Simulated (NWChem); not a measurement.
Isomers of C4H4O2, each optimised at B3LYP/6-31G* with NWChem, gas phase unless a solvent is named. Flexible species stand in one conformer each, which need not be the lowest. Pople sets run with spherical d functions. Relative energies count from the lowest isomer at each level and are electronic, without zero-point energy, on those geometries.

A: C1C(=O)CC1=O
B: C=C=C1OCO1
C: C1OC=COC=1
D: O1C=COC1=C

```csv
quantity,A,B,C,D
"relative energy, B3LYP/6-31G* (kcal/mol)",0.0,50.2,24.7,15.7
"relative energy, B3LYP/def2-TZVP (kcal/mol)",0.0,49.3,23.1,13.9
"dipole (D), B3LYP/6-31G*",0.00,0.81,0.00,2.25
"orbital gap (eV), B3LYP/6-31G*",5.10,4.99,4.98,5.77
"highest harmonic frequency (cm⁻¹), B3LYP/6-31G*",3117,3165,3281,3345
```
